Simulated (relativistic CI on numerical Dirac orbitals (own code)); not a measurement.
# Fr⁶¹⁺: sensitivity of the levels to the model

Base calculation: Dirac-Coulomb-Breit CI, orbitals from a KLI potential per configuration, a model potential for QED, unscaled Slater integrals.

Configuration list (outside the closed core [Ne]): 3s2.3p6.3d8, 3s2.3p5.3d9, 3s2.3p4.3d10, 3s.3p6.3d9, 3p6.3d10, 3s.3p5.3d10, 3s2.3p6.3d7.4s, 3s2.3p6.3d7.4p, 3s2.3p4.3d9.4s, 3s2.3p6.3d7.4d, 3s2.3p4.3d9.4p, 3s2.3p5.3d8.4s, 3s2.3p6.3d7.4f, 3s2.3p4.3d9.4d, 3s2.3p5.3d8.4p, 3s.3p5.3d9.4s. Levels of other configurations are missing.

Variants: (1) QED terms removed. Shifts of the energy above 3s2.3p6.3d8 3F_4, in eV, for the lowest level and the first level of each name with at least 55 % of one term (blank where a level changes its place among those of its configuration and J or its character, or is not in the variant):

```tsv
Level	Base	Δ(1)
3s2.3p6.3d8 3F_4	0.00	0.00
3s2.3p6.3d8 3F_3	144.10	-0.35
3s2.3p6.3d8 1G_4	161.92	-0.35
3s2.3p6.3d8 3P_1	162.99	-0.35
3s2.3p6.3d8 3F_2	297.01	-0.70
3s2.3p5.3d9 3F°_4	596.70	+1.37
3s2.3p5.3d9 3D°_3	628.97	+1.37
3s2.3p5.3d9 1P°_1	642.67	+1.38
3s2.3p5.3d9 3P°_0	769.43	+1.02
3s2.3p5.3d9 3F°_3	771.21	+1.02
3s2.3p4.3d10 3P_2	1234.41	+2.67
3s2.3p4.3d10 1S_0	1261.07	+2.66
3s2.3p5.3d9 3F°_2	1447.50	+0.64
3s.3p6.3d9 3D_3	1626.17	+8.51
3s.3p6.3d9 3D_1	1774.25	+8.16
3s2.3p4.3d10 3P_1	1934.60	+2.30
3s2.3p4.3d10 1D_2	1952.89	+2.51
3s.3p5.3d10 3P°_2	2224.84	+9.84
3s.3p5.3d10 1P°_1	2269.45	+9.83
3s2.3p6.3d7.4s 5F_4	2624.77	-3.54
3s2.3p6.3d7.4s 3H_6	2642.78	-3.54
3s2.3p6.3d7.4s 3P_0	2645.07	-3.54
```

At this charge energies of transitions that change n are usually good to better than 1 %, and those within a shell (Δn = 0) to a few per cent.

Ionisation energy from the two ground configurations alone: base 6677.33 eV. The NIST ASD value (theoretical) is 6678 eV.

LS names give the leading component of a level, which can be under half, so a name can repeat, a term be missing and a line seem to break the LS rules.

Timing: of two timed runs behind this, the shorter took 1.2 s of wall time and the longer 1.7 s, on one thread (processor not recorded).
